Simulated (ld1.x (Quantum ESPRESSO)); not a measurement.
Building the RRKJ potential for Fe (PBE, scalar-relativistic).

ld1.x (Quantum ESPRESSO) 7.5 input, shortened:

```
&input
   title='Fe', zed=26., rel=1, dft='PBE', iswitch=3,
   config='[Ar] 3d6 4s1.5 4p0.5'
 /
 &inputp
   pseudotype=2, tm=.false., lloc=1,
   nlcc=.true., rcore=0.85
 /
3
4S  1  0   1.50   0.00  1.75  1.75  0.0
3D  3  2   6.00   0.00  0.80  0.80  0.0
4P  2  1   0.50   0.00  3.00  3.00  0.0
 &test
   configts(1)='3d6 4s1.5 4p0.5'
 /
```

All-electron outer shells of the reference configuration (PBE, scalar-relativistic, ld1.x):

```tsv
shell	level (eV)	outermost node (bohr)	outermost maximum (bohr)
3s	-94.93	0.33	0.70
3p	-60.96	0.30	0.72
3d	-8.39	–	0.71
4s	-5.86	1.00	2.38
4p	-1.75	1.10	3.25
```

**Question.** Does this generation succeed?

**Answer.** No. ld1.x (Quantum ESPRESSO) 7.5 stopped with "compute_chi: n is too large": the Bessel-function wave could not be built (negative determinant in compute_phi), and the routine for χ then failed on it.

The calculation behind this lasted 0.13 s of wall time on one thread (processor not recorded).
